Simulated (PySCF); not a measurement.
Isomers of CH3BN2. Isolated molecules, 0 K electronic values unless said otherwise. One relaxed conformer stands for each flexible species; it need not be the lowest. Strings in code marks are SMILES.

The four lowest singlet excitations (Tamm–Dancoff). The numbers are results of PySCF with PBE-D3(BJ)/def2-TZVP // r2SCAN-D4/def2-TZVP, not measurements. Excitations are Tamm–Dancoff values on a coarser integration grid. The basis has no diffuse functions, so Rydberg states are missing or too high.

```json
[
 {"state": "S1", "energy (eV)": "4.41", "wavelength (nm)": "281", "oscillator strength": "0.001"},
 {"state": "S2", "energy (eV)": "5.79", "wavelength (nm)": "214", "oscillator strength": "0.086"},
 {"state": "S3", "energy (eV)": "6.54", "wavelength (nm)": "190", "oscillator strength": "0.000"},
 {"state": "S4", "energy (eV)": "6.69", "wavelength (nm)": "185", "oscillator strength": "0.001"}
]
```

Question: Identify which member gives these states.
A) `BN=C=N`
B) `BNC#N`
C) `N=C=BN`
D) `[H]/N=C\B=N`

Answer: A, `BN=C=N`
